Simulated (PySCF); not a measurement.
B2Cl3, charge +1, singlet, geometry from GFN2-xTB (a state made from the parent by changing its charge). Base run: SVWN5/3-21G in PySCF.

PySCF was given this input:
```python
from pyscf import gto, scf, dft

mol = gto.Mole()
mol.atom = '''
    Cl    2.49847408   -0.10345395   -0.02546910
    B     0.96574237   -0.36792660   -0.02108770
    B    -0.64549359   -0.30433388   -0.00477006
    Cl   -0.54010773    1.47254949    0.05522401
    Cl   -2.05255717   -1.17137187   -0.02214968
'''
mol.basis = '3-21g'
mol.charge = 1
mol.verbose = 4
mol.build()

mf = dft.RKS(mol)
mf.xc = 'lda,vwn'
mf.kernel()
```

Variants of this job, named by their change:

```
change                             ΔE vs base (mEh)  fitting functions
---------------------------------  ----------------  -----------------
base                                          0.000                  -
auxbasis = cc-pvtz-jkfit                     -0.600                521
auxbasis = def2-universal-jkfit              -0.524                534
auxbasis = even-tempered beta=3.0               [?]                [?]
auxbasis = cc-pvtz-ri                       -40.627                528
auxbasis = autoaux                           -0.568                473
auxbasis = def2-tzvp-ri                     -89.940                491
auxbasis = def2-svp-ri                          [?]                [?]
auxbasis = def2-universal-jfit                  [?]                [?]
auxbasis = cc-pvqz-jkfit                     -0.573                656
```

Q: Complete the blanks.

A: 
- auxbasis = even-tempered beta=3.0, ΔE vs base (mEh): -6.732
- auxbasis = even-tempered beta=3.0, fitting functions: 254
- auxbasis = def2-svp-ri, ΔE vs base (mEh): -2544.9
- auxbasis = def2-svp-ri, fitting functions: 282
- auxbasis = def2-universal-jfit, ΔE vs base (mEh): -1.038
- auxbasis = def2-universal-jfit, fitting functions: 251

A fitting set is made for a task (jfit for Coulomb, jkfit for Coulomb and exchange, ri for correlation) and for a family of orbital bases.
